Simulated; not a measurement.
Two structures of CH10AsNSi, singlet, reached by relaxing down either side of one saddle point (PBE0-D4/def2-TZVP). Energies are electronic, without zero-point energy. Basis: def2-TZVPP and def2-QZVPP; cores frozen in the correlated methods. Filled d shells of the heavier atoms are correlated. The def2 sets are not built for correlating such inner shells, so the correlated values are less sure here. Extrapolation: Hartree–Fock as exp(−7.88 √X), correlation as X^−2.97. First:

Si1  (0.076, -0.009, -1.039)
C2  (-0.009, -1.500, 0.087)
H3  (1.466, 0.523, -1.012)
H4  (-0.865, 1.025, -0.523)
N5  (-0.331, -0.270, -2.689)
H6  (1.102, 1.585, 1.734)
As7  (-0.087, 2.244, 2.416)
H8  (0.279, -1.228, 1.107)
H9  (0.665, -2.289, -0.255)
H10  (-1.022, -1.911, 0.121)
H11  (-1.288, -0.409, -2.968)
H12  (0.301, -0.755, -3.305)
H13  (0.541, 2.076, 3.794)
H14  (-0.827, 0.920, 2.533)
(Å)

Second:

Si1  (-0.142, 0.557, -1.162)
C2  (0.233, -2.095, 1.822)
H3  (1.207, -0.004, -0.898)
H4  (-1.153, -0.532, -1.209)
N5  (-0.076, 1.305, -2.710)
H6  (1.076, -1.456, 1.558)
As7  (-0.836, 2.005, 0.591)
H8  (0.587, -3.112, 1.991)
H9  (-0.492, -2.094, 1.009)
H10  (-0.238, -1.719, 2.730)
H11  (-0.916, 1.667, -3.133)
H12  (0.719, 1.874, -2.949)
H13  (0.544, 2.640, 0.704)
H14  (-0.515, 0.964, 1.656)
(Å)

Which bonds change from the first to the second?

CH₇NSi ([CH3][SiH2][NH2]) + AsH₃ → SiAsNH₆ ([NH2][SiH2][AsH2]) + CH₄; bonds formed: Si1–As7, C2–H6; bonds broken: Si1–C2, H6–As7.

Give the saddle point's structure and its height above each. (To be estimated.)

The calculation gives: 60.58 kcal/mol above the first and 68.58 kcal/mol above the second (CCSD(T) at an estimated basis limit (MP2 extrapolated from triple and quadruple zeta, plus CCSD(T) − MP2 in triple zeta)).
Si1  (-0.068, 0.312, -0.659)
C2  (0.148, -1.297, 0.666)
H3  (1.394, 0.600, -0.623)
H4  (-1.540, 0.363, -0.435)
N5  (-0.157, 0.068, -2.352)
H6  (0.064, 0.029, 1.034)
As7  (-0.071, 1.975, 1.378)
H8  (1.104, -1.463, 1.165)
H9  (0.138, -1.940, -0.225)
H10  (-0.693, -1.607, 1.288)
H11  (-1.023, -0.065, -2.849)
H12  (0.650, 0.069, -2.956)
H13  (1.139, 1.568, 2.212)
H14  (-1.085, 1.389, 2.355)
(Å)

The T1 diagnostic stays at or below 0.012.

Labels in which every atom is bracketed show which atoms are joined, not bond orders.

For scale, one of the runs: CCSD(T)/def2-TZVPP, 292 basis functions, launched by `dft run in.yaml --threads 8 --pin off --events-out ev --progress --plain --max-ram 19148MiB`. Hardware: 8 CPU threads of an Arm Neoverse V1, shared host. Wall time 4.4 min; peak host memory 8.8 GiB.
